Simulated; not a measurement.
Species: the polonium ion Po4+. Configuration: [Hg].

Calculated with a radial shooting solver on a logarithmic mesh with Libxc functionals: scalar-relativistic Kohn-Sham, PW91, spin-polarised, spherical densities, point nucleus.

Energy parts (eV):
| part | energy |
|---|---|
| total | -603861.52 |
| kinetic | 687778.49 |
| electron-nucleus | -1508320.39 |
| Hartree | 227661.81 |
| exchange-correlation | -10981.42 |

Orbitals (lengths in bohr, moments of r in powers of bohr; r(90%) holds 90 % of the orbital's charge):
orbital  occ.  eigenvalue (eV)   <1/r>  r(90%)      <r>
1s          2        -93339.19   105.4  0.0285  0.01553
2s          2        -16879.66   24.76   0.102  0.06535
2p          6        -14400.27   21.54  0.0974  0.05967
3s          2        -4127.805   9.170   0.247   0.1687
3p          6        -3422.219   8.241   0.256   0.1711
3d         10        -2725.664   7.719   0.240   0.1551
4s          2        -991.4535   3.961   0.530   0.3700
4p          6        -760.3872   3.546   0.572   0.3954
4d         10        -500.0327   3.193   0.615   0.4143
4f         14        -214.2341   2.815   0.676   0.4289
5s          2        -212.7626   1.695    1.15   0.8086
5p          6        -146.9283   1.456    1.32   0.9192
5d         10         -73.5514   1.131    1.72    1.156
6s          2         -53.9780  0.6853    2.67    1.883
6p          0         -39.4473  0.5604    3.24    2.271

The highest occupied level is 6s at -53.978 eV. The density falls to 0.001 e/bohr^3 at r = 3.28 bohr.

The run behind this took 0.35 s of wall time on one thread (processor not recorded).
